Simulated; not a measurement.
Species: Pu2+. Configuration: [Rn] 5f5 7s1 (not the ground configuration). Method: Dirac Kohn-Sham, BLYP, spin-unpolarised, spherical densities, point nucleus; open shells fill j = l - 1/2 first; computed with a radial shooting solver on a logarithmic mesh with Libxc functionals.

Radial electron density D(r) = 4 pi r^2 rho(r):

```
   r/bohr * D(r) (the largest magnitude, 182, reaches the edge; | marks zero)
0.0006275 |   *
0.0007305 |    *
0.0008573 |      *
 0.001006 |       *
 0.001171 |         *
 0.001374 |           *
   0.0016 |             *
 0.001878 |                *
 0.002203 |                   *
 0.002565 |                      *
  0.00301 |                          *
 0.003532 |                              *
 0.004112 |                                 *
 0.004826 |                                     *
 0.005663 |                                        *
 0.006593 |                                          *
 0.007737 |                                           *
 0.009007 |                                            *
  0.01057 |                                           *
   0.0124 |                                         *
  0.01444 |                                       *
  0.01695 |                                      *
  0.01989 |                                       *
  0.02315 |                                         *
  0.02717 |                                              *
  0.03188 |                                                  *
  0.03711 |                                                      *
  0.04355 |                                                      *
   0.0507 |                                                   *
   0.0595 |                                               *
  0.06982 |                                            *
  0.08129 |                                             *
  0.09539 |                                                  *
   0.1119 |                                                     *
   0.1303 |                                                   *
   0.1529 |                                          *
    0.178 |                                   *
   0.2089 |                                 *
   0.2452 |                                    *
   0.2854 |                                      *
   0.3349 |                                  *
   0.3931 |                         *
   0.4576 |                 *
    0.537 |             *
   0.6302 |            *
   0.7336 |          *
   0.8609 |        *
    1.002 |      *
    1.176 |    *
     1.38 |   *
    1.607 |  *
    1.886 | *
    2.213 |*
    2.576 |*
    3.023 *
    3.547 *
     4.13 *
    4.846 *
    5.642 *
    6.621 *
     7.77 *
    9.045 *
```

D(r) has 4 maxima, at r = 0.00845, 0.0409, 0.114, 0.281 bohr, and minima at 0.0175, 0.0721, 0.202 bohr, inside which lie 2.08, 10.91, 30.25 electrons.

The run behind this took 0.23 s of wall time on one thread of Arm Neoverse V2. The host was shared with other jobs.
